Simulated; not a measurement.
All-electron atom: Ca I in [Ar] 4s2 (the NIST ground configuration).

All-electron calculation, scalar-relativistic Kohn-Sham, LB94 model potential, spin-unpolarised, spherical densities, finite nucleus; Fermi nuclear charge, rms radius 3.4776 fm. Program: a radial shooting solver on a logarithmic mesh with Libxc functionals.

Energy parts (Ry):
part                   energy
kinetic            1378.14935
electron-nucleus  -3243.44650
Hartree             576.97919
(The LB94 potential has no energy functional, so no total or exchange-correlation energy is given.)

Orbitals (lengths in bohr, moments of r in powers of bohr; r(max) is where P^2 peaks):
orbital	occ.	eigenvalue (Ry)	<1/r>	<r>	r(max)
1s	2	-294.4658	19.78	0.07660	0.05028
2s	2	-31.78399	4.043	0.3631	0.3004
2p	6	-25.94929	3.971	0.3258	0.2461
3s	2	-3.83800	1.208	1.158	0.9925
3p	6	-2.45673	1.083	1.266	1.048
3d	0	-0.50926	0.7411	1.832	1.243
4s	2	-0.48180	0.3556	3.753	3.104
4p	0	-0.28197	0.2553	5.080	4.250
5s	0	-0.15386	0.1449	9.321	8.629
4f	0	-0.05439	0.06439	18.04	15.57

The highest occupied level is 4s at -6.555 eV. The configuration is held as typed, so some empty levels lie below it. The electron density at the nucleus is 6193 e/bohr^3 (large components only). Summed over all electrons, <r^2> = 48.10 bohr^2, which gives a Langevin (diamagnetic) susceptibility term of -38.1 x 10^-6 cm^3/mol. The density falls to 0.001 e/bohr^3 at r = 4.94 bohr.

Run time: the calculation behind this took 1.4 s on one thread (processor not recorded).
